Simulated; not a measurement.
CH5B2NO, SMILES `B/C=N\BO`. Total charge 0; spin multiplicity 1.

```xyz
10

B    -0.711    1.278   -0.069
C    -0.380    0.655   -1.428
N     0.112   -0.303   -0.782
B     0.355   -1.027    0.403
O     1.599   -1.005    0.956
H    -1.770    1.013    0.419
H     0.093    1.976    0.469
H    -0.429    0.702   -2.514
H    -0.533   -1.716    0.821
H     1.663   -1.574    1.725
```

(1) What are the harmonic wavenumbers in cm⁻¹ at PBE0-D4/def2-TZVP (finite differences of forces, unscaled)? (Estimate.)

(2) Is this a minimum?

(3) Give the ideal-gas thermochemistry at 298.15 K and 1 bar (rigid rotor, harmonic oscillator; point group C1, symmetry number 1).

(4) And at 400, 500, 600, 800 and 1000 K?

Results:

(1) Computed: 105, 170, 200, 264, 478, 513, 640, 777, 870, 880, 919, 952, 1014, 1047, 1164, 1183, 1293, 1388, 1834, 2581, 2604, 2681, 3141, 3920.

(2) Yes, all 24 modes are real.

(3) Zero-point energy 183.1 kJ/mol; H(298) − E = 201.9 kJ/mol; entropy 318.8 J/(mol·K), of which translation 161.6, rotation 105.4, vibration 51.8; G(298) − E = 106.9 kJ/mol.

(4) 
| T (K) | H − E (kJ/mol) | S (J/mol/K) | G − E (kJ/mol) |
| --- | --- | --- | --- |
| 400 | 212.8 | 350.0 | 72.8 |
| 500 | 225.4 | 378.0 | 36.4 |
| 600 | 239.5 | 403.6 | -2.7 |
| 800 | 271.1 | 449.0 | -88.1 |
| 1000 | 306.2 | 488.1 | -181.9 |

Wall-clock times of runs on this molecule (10 atoms): PBE0-D4/def2-TZVP relaxation, 48 s; PBE0-D4/def2-TZVP vibrational analysis, 2.8 min. They ran on 2 threads of Arm Neoverse V2. The hosts were shared, so the times are rough. The program was a development build.
